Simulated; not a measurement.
All-electron atom: Yb4+ in [Kr] 4d10 4f13 5s1 5p6 (not the ground configuration). Calculated with a radial shooting solver on a logarithmic mesh with Libxc functionals: scalar-relativistic Kohn-Sham, AM05, spin-unpolarised, spherical densities, finite nucleus; Fermi nuclear charge, rms radius 5.3108 fm.

X-ray form factor f0, the Fourier transform of the density (f0(0) = 66):

| sin(theta)/lambda (1/angstrom) | f0 (electrons) |
|---|---|
| 0.05 | 65.465 |
| 0.1 | 63.928 |
| 0.15 | 61.576 |
| 0.2 | 58.660 |
| 0.25 | 55.444 |
| 0.3 | 52.152 |
| 0.4 | 45.914 |
| 0.5 | 40.520 |
| 0.6 | 35.958 |
| 0.8 | 28.728 |
| 1 | 23.479 |
| 1.25 | 19.161 |
| 1.5 | 16.497 |
| 2 | 13.004 |

The calculation behind this took 0.19 s (wall time) on one thread (processor not recorded).
